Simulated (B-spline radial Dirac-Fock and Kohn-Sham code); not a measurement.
**The Mβ (M4-N6) line from Po to U**

Method: multi-electron Dirac-Fock with separately optimised hole states, Breit and Lamb-shift corrections added in first order. Computed with a radial atomic solver. Free neutral atoms. Electron correlation is not included.

The screening constant σ is defined by E = 0.0486·Ry·(Z − σ)², the hydrogen-like form of Moseley's law.

```
 Z  element  computed (eV)  tabulated (eV)     √E      σ
84       Po         2612.1          2610.0  51.11  21.16
85       At         2697.6          2695.0  51.94  21.14
86       Rn         2784.6          2783.0  52.77  21.11
87       Fr         2873.2          2871.0  53.60  21.09
88       Ra         2963.4          2961.0  54.44  21.06
89       Ac              ?               ?      ?      ?
90       Th         3148.2          3147.0  56.11  21.01
91       Pa         3242.8          3240.0  56.95  20.98
92        U         3338.9          3337.0  57.78  20.95
```

Task: Estimate the missing row, Ac.

Result: Computed 3055.0 eV, tabulated 3054.0 eV, √E = 55.27, σ = 21.04.

Tabulated energies: xraylib 4.2 line table, elements in their standard states.
